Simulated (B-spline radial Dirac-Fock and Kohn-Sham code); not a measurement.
**Magnetic form factor of the 4f shell of Rn³⁵⁺**

System: radon as Rn³⁵⁺ in the configuration [Kr] 4d10 4f5.

Method: relativistic Hartree-Fock (Dirac-Fock) wave functions, averaged over the configuration. Computed with a radial atomic solver. ⟨j_K⟩ is the integral of the 4f radial density with the spherical Bessel function j_K(4πsr), s = sin θ/λ.

Hund's rules give S = 5/2, L = 5, J = 5/2 for 4f5, so g = 0.286, and the dipole approximation is F = ⟨j0⟩ + C₂⟨j2⟩ with C₂ = (2 − g)/g = 6.000.

| s (Å⁻¹) | ⟨j0⟩ | ⟨j2⟩ | ⟨j4⟩ | ⟨j6⟩ | F (dipole) |
| --- | --- | --- | --- | --- | --- |
| 0 | 1.0000 | 0.0000 | 0.0000 | 0.0000 | 1.0000 |
| 0.07 | 0.9950 | 0.0020 | 0.0000 | 0.0000 | 1.0069 |
| 0.08 | 0.9935 | 0.0026 | 0.0000 | 0.0000 | 1.0090 |
| 0.1 | 0.9899 | 0.0040 | 0.0000 | 0.0000 | 1.0141 |
| 0.12 | 0.9855 | 0.0058 | 0.0000 | 0.0000 | 1.0202 |
| 0.15 | 0.9774 | 0.0090 | 0.0000 | 0.0000 | 1.0314 |
| 0.18 | 0.9676 | 0.0129 | 0.0001 | 0.0000 | 1.0448 |
| 0.22 | 0.9520 | 0.0190 | 0.0001 | 0.0000 | 1.0660 |
| 0.27 | 0.9286 | 0.0281 | 0.0003 | 0.0000 | 1.0973 |
| 0.32 | 0.9012 | 0.0387 | 0.0006 | 0.0000 | 1.1333 |
| 0.39 | 0.8566 | 0.0555 | 0.0013 | 0.0000 | 1.1898 |
| 0.47 | 0.7985 | 0.0769 | 0.0027 | 0.0001 | 1.2599 |
| 0.57 | 0.7176 | 0.1054 | 0.0054 | 0.0002 | 1.3497 |
| 0.69 | 0.6136 | 0.1394 | 0.0106 | 0.0005 | 1.4502 |
| 0.83 | 0.4906 | 0.1752 | 0.0194 | 0.0013 | 1.5420 |
| 1.01 | 0.3426 | 0.2096 | 0.0348 | 0.0036 | 1.6000 |
| 1.22 | 0.1985 | 0.2285 | 0.0566 | 0.0084 | 1.5697 |
| 1.48 | 0.0730 | 0.2220 | 0.0836 | 0.0182 | 1.4053 |

Radial moments of the shell: ⟨r²⟩ = 0.1377, ⟨r⁴⟩ = 0.03061, ⟨r⁶⟩ = 0.01007 in powers of bohr.
